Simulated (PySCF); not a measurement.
Bonds: Zn1-Br2, Zn1-Br3, Zn1-N4, Zn1-N15, N4-C5, N4-C9, C5-C6, C6-C7, C7-C8, C8-C9, N15-C16, N15-C20, C16-C17, C17-C18, C18-C19, C19-C20. C5 carries H10; C6 carries H11; C7 carries H12; C8 carries H13; C9 carries H14; C16 carries H21; C17 carries H22; C18 carries H23; C19 carries H24; C20 carries H25.

Geometry: PBE0-D3(BJ)/def2-SVP; GIAO absolute shieldings from PySCF 2.14.0 with density-fitted response routines, gas phase, non-relativistic, averaged over equivalent atoms.

At PBE0/pcSseg-1 (pcSseg-2 on Zn) (409 basis functions):
```csv
atoms,σ (ppm)
Zn1,1523.8
Br2/Br3,2998.8
N4/N15,-36.5
C5/C9/C16/C20,28.5
C7/C18,39.4
C6/C8/C17/C19,54.9
H10/H14/H21/H25,21.48
H12/H23,23.42
H11/H13/H22/H24,23.82
```

Question: Predict the values at PBE/pcSseg-1 (pcSseg-2 on Zn) on the same geometry.

Answer: 
| atoms | σ at PBE/pcSseg-1 (pcSseg-2 on Zn) | change |
| --- | --- | --- |
| Zn1 | 1428.8 | -95.0 |
| Br2/Br3 | 2928.1 | -70.7 |
| N4/N15 | -37.4 | -0.9 |
| C5/C9/C16/C20 | 27.8 | -0.7 |
| C7/C18 | 39.1 | -0.3 |
| C6/C8/C17/C19 | 51.9 | -3.0 |
| H10/H14/H21/H25 | 21.47 | -0.01 |
| H12/H23 | 23.55 | +0.13 |
| H11/H13/H22/H24 | 23.88 | +0.06 |

The largest change is at Zn1 (Zn bonded to 2 Br, 2 N). Cost: 409 basis functions. The order of the carbon signals is the same at both levels.

Relativistic effects, spin–orbit coupling among them, are left out; they matter for Br and for the light atoms bonded to it.

Wall times with 25 atoms in the input: PBE/pcSseg-1 Zn:pcSseg-2 NMR shielding, 90 s; PBE0/pcSseg-1 Zn:pcSseg-2 NMR shielding, 2.2 min. They ran on 2 threads of AMD EPYC 9R45. This isn't a like-for-like benchmark. The hosts were shared, so the times are rough.
